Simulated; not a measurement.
A set of 12 reactions (ligand exchange), with CCSD(T)/CBS values in kJ/mol:

```csv
reaction,ΔE
`O[SiH2][SiH2][SnH3]` + HCl → `O[SiH2][SiH2]Cl` + `[SnH4]`,-50.4
`F[SiH]1CB1[SiH3]` + `COB(O)O` → `COB(O)O[SiH3]` + `F[SiH]1BC1`,-57.7
`BC1(F)C=C1` + `O[SiH2]F` → `BO[SiH2]F` + `FC1C=C1`,-116.3
`[F][SbH][SH]` + H₂Se → `[F][SbH][SeH]` + H₂S,-18.2
`[F][SnH2][O]C(F)(F)F` + `[AsH3]` → `[F][SnH2][AsH2]` + `OC(F)(F)F`,-17.5
`NP(O)O` + H₂Se → `OP(O)[SeH]` + NH₃,3.5
`CCO[SiH3]` + `N[SiH](N)O` → `N[SiH](N)O[SiH3]` + `CCO`,-16.5
`FC(F)(F)[O][SnH3]` + `N=CS` → `N=C[S][SnH3]` + `OC(F)(F)F`,-16.0
`N#C[Si](F)(F)Cl` + `[NH2][GeH2][Cl]` → `F[Si](F)(Cl)[NH][GeH2][Cl]` + `C#N`,-58.3
`NC(N)([SiH3])S` + `[OH][Sc]([F])[F]` → `[F][Sc]([F])[O][SiH3]` + `NC(N)S`,-133.6
`C[NH][GeH3]` + `N=CBO` → `OB/C=[N]/[GeH3]` + CH₃NH₂,13.2
`N[SiH2][SiH2]N` + CH₃OH → `CO[SiH2][SiH2]N` + NH₃,-42.9
```

Gas-phase electronic energies from the program, PBE0-D4/def2-TZVP geometries. CCSD(T)/CBS adds triple-zeta CCSD(T) − MP2 to the extrapolated MP2 energy (def2 sets, frozen cores). This one scheme is used for every species. DFT in def2-TZVPP. B3LYP here is the variant with VWN-RPA as its local correlation; programs differ in this. Elements past krypton have def2 core potentials. For As, Ge, Sb, Sc, Se, Sn outer-core shells are correlated without core-valence functions, which leaves a few kJ/mol of doubt a bond. Scalar relativity is left out up to krypton. Each species was taken in one conformer, which may not be the lowest.

(1) Give the mean, mean absolute and largest difference (level minus CCSD(T)/CBS, kJ/mol) for: r2SCAN-D4, B3LYP-D4, ωB97X-V, ωB97M-V, B2PLYP, PBE0, B3LYP, CCSD/def2-TZVPP, HF/def2-QZVPP, MP2/def2-QZVPP, SCS-MP2/def2-QZVPP, HF/CBS(def2), MP2/CBS(def2), CCSD/CBS(def2). (Estimate.)

The largest T1 diagnostic in the set is 0.017, for `[OH][Sc]([F])[F]` (customary mark 0.02).

CCSD(T)/CBS is a level of theory with its own doubt, and the functionals carry their triple-zeta basis error, so these figures describe this set and don't rank the functionals.

Answers

(1) The calculation gave: 
| level | mean | mean absolute | largest |
| --- | --- | --- | --- |
| r2SCAN-D4 | 0.4 | 3.2 | -7.2 |
| B3LYP-D4 | -1.0 | 2.8 | -6.5 |
| ωB97X-V | 1.6 | 3.6 | -10.6 |
| ωB97M-V | 0.8 | 2.9 | -10.9 |
| B2PLYP | -0.7 | 3.6 | -10.5 |
| PBE0 | 1.2 | 5.8 | 14.4 |
| B3LYP | -0.8 | 4.5 | 13.7 |
| CCSD/def2-TZVPP | 0.0 | 3.2 | 8.4 |
| HF/def2-QZVPP | -7.2 | 13.9 | -36.2 |
| MP2/def2-QZVPP | -0.9 | 1.4 | -3.8 |
| SCS-MP2/def2-QZVPP | -1.3 | 3.8 | -9.3 |
| HF/CBS(def2) | -7.2 | 14.1 | -36.5 |
| MP2/CBS(def2) | -1.1 | 1.8 | -4.7 |
| CCSD/CBS(def2) | -0.9 | 2.0 | -5.8 |

Wall-clock times of runs on species here (2 to 14 atoms): PBE0-D4/def2-TZVPP single point (45 runs), 0.2 to 6.5 s each on 2 to 4 threads, plus one NVIDIA H100 GPU for 3 of the runs; wB97X-V/def2-TZVPP single point (45 runs), 0.45 to 17 s each on 2 to 4 threads, plus one NVIDIA H100 GPU for 3 of the runs; MP2/def2-QZVPP single point (36 runs), 3.1 to 44 s each on 2 to 4 threads, plus one NVIDIA H100 GPU for 4 of the runs; PBE0-D4/def2-TZVP vibrational analysis (35 runs), 1.5 s to 2.9 min each on 2 to 4 threads. They ran on various AMD EPYC, Arm Neoverse and Intel Xeon processors (where recorded). Some hosts and some GPUs were shared, so the times are rough. The program was a development build.
